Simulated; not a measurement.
Born–Oppenheimer molecular dynamics of CH2OSe (5 atoms, charge 0, multiplicity 1). It starts from a relaxed structure.

Method: RKS B3LYP-D4/def2-SVP.

```
ensemble                      : NVE (velocity Verlet)
time step                     : 0.5 fs
steps asked                   : 100
starting velocities drawn for : 400 K
seed                          : 148409
```

Frames 0.5 fs apart, positions in Å, forces in eV/Å.

Velocities at 20.0 fs (Å/ps):

```
O 0.87 -1.39 1.24
C 1.05 3.24 -3.87
Se -0.39 -0.05 0.04
H -6.59 1.95 16.55
H 10.89 -14.46 6.64
```

```xyz
5
Properties=species:S:1:pos:R:3:forces:R:3 time_fs=20.0 energy_less_start_eV=0.099 T=147
O -0.349 -1.616 0.565 -0.69 0.77 -0.30
C -0.353 -0.488 0.139 -0.08 -0.79 0.31
Se 1.306 0.450 0.099 0.40 0.86 -0.57
H -1.246 0.120 -0.208 0.27 -0.53 0.12
H 0.857 1.535 -0.844 0.10 -0.31 0.45
5
Properties=species:S:1:pos:R:3:forces:R:3 time_fs=20.5 energy_less_start_eV=0.098 T=147
O -0.349 -1.617 0.566 -0.68 0.97 -0.39
C -0.353 -0.486 0.137 -0.09 -1.01 0.45
Se 1.306 0.450 0.099 0.45 0.72 -0.47
H -1.249 0.120 -0.199 0.27 -0.51 0.08
H 0.862 1.527 -0.840 0.05 -0.18 0.34
5
Properties=species:S:1:pos:R:3:forces:R:3 time_fs=21.0 energy_less_start_eV=0.099 T=145
O -0.348 -1.617 0.566 -0.66 1.13 -0.47
C -0.352 -0.485 0.135 -0.09 -1.21 0.58
Se 1.306 0.450 0.099 0.51 0.58 -0.35
H -1.251 0.120 -0.191 0.25 -0.47 0.04
H 0.868 1.519 -0.836 -0.02 -0.03 0.21
5
Properties=species:S:1:pos:R:3:forces:R:3 time_fs=21.5 energy_less_start_eV=0.102 T=137
O -0.348 -1.618 0.567 -0.64 1.25 -0.54
C -0.352 -0.484 0.133 -0.07 -1.40 0.71
Se 1.306 0.450 0.099 0.58 0.42 -0.23
H -1.253 0.118 -0.182 0.21 -0.41 -0.01
H 0.873 1.511 -0.830 -0.08 0.14 0.07
5
Properties=species:S:1:pos:R:3:forces:R:3 time_fs=22.0 energy_less_start_eV=0.107 T=125
O -0.348 -1.618 0.567 -0.62 1.33 -0.59
C -0.351 -0.483 0.132 -0.04 -1.55 0.83
Se 1.306 0.450 0.099 0.65 0.25 -0.09
H -1.254 0.115 -0.173 0.16 -0.34 -0.07
H 0.879 1.503 -0.825 -0.15 0.31 -0.08
5
Properties=species:S:1:pos:R:3:forces:R:3 time_fs=22.5 energy_less_start_eV=0.113 T=109
O -0.348 -1.618 0.567 -0.60 1.38 -0.62
C -0.351 -0.483 0.130 0.01 -1.68 0.93
Se 1.306 0.450 0.099 0.72 0.09 0.04
H -1.255 0.111 -0.165 0.09 -0.26 -0.12
H 0.884 1.496 -0.820 -0.22 0.47 -0.22
5
Properties=species:S:1:pos:R:3:forces:R:3 time_fs=23.0 energy_less_start_eV=0.120 T=91
O -0.348 -1.617 0.568 -0.57 1.37 -0.64
C -0.350 -0.482 0.129 0.05 -1.76 1.01
Se 1.306 0.450 0.099 0.78 -0.05 0.16
H -1.255 0.106 -0.157 0.02 -0.18 -0.18
H 0.888 1.490 -0.815 -0.28 0.62 -0.35
5
Properties=species:S:1:pos:R:3:forces:R:3 time_fs=23.5 energy_less_start_eV=0.127 T=74
O -0.348 -1.617 0.568 -0.54 1.33 -0.64
C -0.350 -0.483 0.128 0.10 -1.80 1.07
Se 1.305 0.450 0.099 0.84 -0.17 0.26
H -1.256 0.102 -0.149 -0.06 -0.09 -0.23
H 0.892 1.486 -0.812 -0.33 0.74 -0.46
5
Properties=species:S:1:pos:R:3:forces:R:3 time_fs=24.0 energy_less_start_eV=0.132 T=61
O -0.349 -1.616 0.568 -0.52 1.24 -0.62
C -0.349 -0.483 0.127 0.13 -1.80 1.11
Se 1.305 0.450 0.099 0.87 -0.25 0.32
H -1.256 0.097 -0.142 -0.13 -0.01 -0.28
H 0.895 1.483 -0.809 -0.36 0.82 -0.53
5
Properties=species:S:1:pos:R:3:forces:R:3 time_fs=24.5 energy_less_start_eV=0.134 T=57
O -0.349 -1.615 0.568 -0.48 1.11 -0.58
C -0.349 -0.484 0.127 0.15 -1.74 1.12
Se 1.305 0.450 0.099 0.89 -0.29 0.35
H -1.258 0.092 -0.135 -0.18 0.06 -0.32
H 0.898 1.483 -0.808 -0.38 0.86 -0.57
5
Properties=species:S:1:pos:R:3:forces:R:3 time_fs=25.0 energy_less_start_eV=0.132 T=61
O -0.349 -1.614 0.568 -0.45 0.94 -0.52
C -0.348 -0.485 0.126 0.14 -1.63 1.10
Se 1.305 0.450 0.099 0.90 -0.28 0.33
H -1.259 0.087 -0.129 -0.21 0.12 -0.36
H 0.899 1.484 -0.808 -0.38 0.84 -0.56
5
Properties=species:S:1:pos:R:3:forces:R:3 time_fs=25.5 energy_less_start_eV=0.127 T=74
O -0.350 -1.613 0.567 -0.42 0.73 -0.45
C -0.348 -0.487 0.126 0.11 -1.46 1.06
Se 1.305 0.450 0.099 0.88 -0.22 0.28
H -1.261 0.082 -0.124 -0.21 0.16 -0.38
H 0.899 1.487 -0.809 -0.36 0.78 -0.51
```

Of the whole run (50 fs, mean temperature of the second half 205 K): The conserved energy stayed within 0.12 meV per atom of its start (net change 0.047 meV per atom), so the integration is sound. A run of 0.05 ps of so small a system gives no equilibrium averages.

Run time: 120 s on 1 CPU thread of a shared host.
